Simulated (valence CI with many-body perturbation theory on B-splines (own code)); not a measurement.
## Questions on Mc¹¹⁰⁺

Calculated by relativistic CI+MBPT: three valence electrons over a frozen Dirac-Fock core [He], a basis of 9 s, 9 p, 8 d, 6 f, 3 g, 1 h functions for each j, with the one-electron correlation potential Σ1, the two-electron term Σ2, the three-electron term Σ3, Breit, model QED; selected CI, second order for the rest, scaled by the run's own slope (own B-spline code, finite nucleus).

The last digits are not significant, and no measured levels were compared; by estimate large intervals hold to a few tenths of a per cent, small ones and those within an open d or f shell to about a per cent. The start configuration was taken from a lighter ion of the sequence.

Levels are named by their leading jj configuration (3d3/2^4 stands for four electrons in 3d with j = 3/2), which in mixed levels can hold well under half, so a name can repeat and another be missing.

Rates and lifetimes use the calculated energies. Strong lines usually hold to 10 to 20 %, long lifetimes can be off by a factor of two.

Question: What is the ground level?

Answer: (2s^2 2p1/2) J=1/2, composition 100 % 2s2 2p 2P°, g = 0.512.

Question: What are the static dipole polarisabilities of the lowest levels?

Answer: (2s^2 2p1/2) J=1/2 1.47e-05 bohr³, of which the core gives 1.86e-08.

Question: Name the longest-lived excited levels whose lifetime is computed, and their main decay.

Answer: (2s 2p1/2^2) J=1/2 at 34.6 Ry lives 30.1 ps, mostly by E1 to (2s^2 2p1/2) J=1/2; (2s 2p1/2 2p3/2) J=5/2 at 1001.5 Ry lives 1.65 ps, mostly by E2 to (2s 2p1/2^2) J=1/2.

Question: Among levels below 2911.6 Ry, which E1 lines absorb most strongly from the ground level?

Answer: to (2s 2p1/2 2p3/2) J=3/2 at 0.08992 nm, f = 0.422; to (2s^2 3d3/2) J=3/2 at 0.03275 nm, f = 0.359; to (2s 2p1/2 2p3/2) J=1/2 at 0.08987 nm, f = 0.217.

Question: Where does the other parity begin?

Answer: At (2s 2p1/2^2) J=1/2, 34.6 Ry.

Timing: the run behind this needed 8.2 s of wall time on one thread of Arm Neoverse V2. The host was shared, so the time is rough.
